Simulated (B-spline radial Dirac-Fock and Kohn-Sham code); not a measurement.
ΔSCF core binding energies without Breit or QED terms, calculated with a radial atomic solver.

A sound run for atomic radium in the configuration [Rn] 7s2: The ground state converged in 11 iterations, with total energy -25027.90534 Ha, virial ratio 1.83614 and highest orbital energy -4.52 eV. ΔSCF binding energies: K (1s) 104546.6 eV, L3 (2p3/2) 15502.0 eV, M5 (3d5/2) 3119.9 eV.

A second run, with one unsound setting: The ground state converged in 11 iterations, with total energy -23277.44780 Ha, virial ratio 2.07050 and highest orbital energy -4.21 eV. ΔSCF binding energies: K (1s) 103709.7 eV, L3 (2p3/2) 16927.0 eV, M5 (3d5/2) 3780.4 eV.

```
iter   energy (Ha)        error
   1   -23154.29930095  1.05e+01
   2   -23269.77107506  3.79e+00
   3   -23276.10629011  1.41e+00
   4   -23277.22338802  5.05e-01
   5   -23277.43194263  1.49e-01
   6   -23277.44703772  6.47e-03
   7   -23277.44770149  2.03e-03
   8   -23277.44779782  1.91e-04
   9   -23277.44779939  3.30e-05
  11   -23277.44779946  2.99e-07
```

Q: Which fault fits the second run best?
A. tolerance below the noise
B. functional not served
C. too few iterations
D. mesh too coarse

A: D. The input had h = 1.3: h is too large to resolve the orbitals.
